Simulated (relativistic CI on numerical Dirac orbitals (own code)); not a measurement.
# Sensitivity of the levels of Pa¹⁸⁺ to α and to the nuclear radius

Method of calculation: Dirac-Coulomb-Breit CI, separate exchange-only KLI orbitals for each configuration, derivatives by finite differences, unscaled Slater integrals, QED left out (own radial code, finite nucleus).

Configurations in the expansion (outside the closed core [Kr] 4d10 4f14): 5s2 5p6 5d5, 5s2 5p6 5d4 5f, 5s2 5p6 5d4 6s, 5s2 5p4 5d7, 5s 5p6 5d6, 5s2 5p6 5d3 6s2, 5p6 5d7, 5p6 5d5 6s2. Levels of other configurations are missing.

With x = (α/α₀)² − 1 an excitation energy changes as ω = ω₀ + qx; K = 2q/ω₀ is the relative enhancement. Terms are leading LS components, so labels can repeat. The field-shift factor is F = δν/δ⟨r²⟩ for the transition from the lowest level.

Lowest level 5s2 5p6 5d5 4P_5/2.

| Level | ω₀ (cm⁻¹) | q (cm⁻¹) | K | F (GHz/fm²) |
| --- | --- | --- | --- | --- |
| 5s2 5p6 5d5 6S_5/2 | 51336.5 | 62930 | 2.45 | 7.2 |
| 5s2 5p6 5d5 4G_7/2 | 74478.9 | 62710 | 1.68 | 7.45 |
| 5s2 5p6 5d5 4D_3/2 | 74764.5 | 63790 | 1.71 | 6.9 |
| 5s2 5p6 5d5 4G_11/2 | 80592.0 | 63190 | 1.57 | 8.05 |
| 5s2 5p6 5d5 4G_9/2 | 86664.0 | 65980 | 1.52 | 8.09 |
| 5s2 5p6 5d5 4D_5/2 | 89352.2 | 70320 | 1.57 | 8.5 |
| 5s2 5p6 5d5 4P_1/2 | 91538.1 | 73580 | 1.61 | 8.32 |
| 5s2 5p6 5d5 2F_7/2 | 99762.0 | 65250 | 1.31 | 7.19 |
| 5s2 5p6 5d5 2D_3/2 | 120343.7 | 78100 | 1.3 | 10.6 |
| 5s2 5p6 5d5 2D_5/2 | 123727.1 | 124900 | 2.02 | 13.9 |
| 5s2 5p6 5d5 4D_7/2 | 137881.5 | 132300 | 1.92 | 14.5 |
| 5s2 5p6 5d5 2I_11/2 | 143074.3 | 131200 | 1.83 | 15.4 |
| 5s2 5p6 5d5 4G_9/2 | 144991.0 | 130500 | 1.8 | 14.8 |
| 5s2 5p6 5d5 4D_1/2 | 146544.4 | 135600 | 1.85 | 15.3 |
| 5s2 5p6 5d5 4P_3/2 | 149373.3 | 135300 | 1.81 | 15.1 |
| 5s2 5p6 5d5 2F_5/2 | 154049.7 | 132600 | 1.72 | 15.3 |
| 5s2 5p6 5d5 2I_13/2 | 154900.8 | 132100 | 1.71 | 16 |
| 5s2 5p6 5d5 2H_9/2 | 165287.1 | 133600 | 1.62 | 15.5 |
| 5s2 5p6 5d5 4F_5/2 | 169423.3 | 133500 | 1.58 | 16 |
| 5s2 5p6 5d5 2G_7/2 | 169521.6 | 132900 | 1.57 | 15.9 |
| 5s2 5p6 5d5 2D_3/2 | 173930.9 | 129100 | 1.48 | 12.6 |
| 5s2 5p6 5d5 2S_1/2 | 180663.4 | 133000 | 1.47 | 15.1 |
| 5s2 5p6 5d5 2G_7/2 | 182518.8 | 135200 | 1.48 | 16.8 |

At this charge energies of transitions that change n are usually good to better than 1 %, and those within a shell (Δn = 0) to a few per cent. Terms inside the open d or f shell come out 10 to 20 % too wide with unscaled integrals.
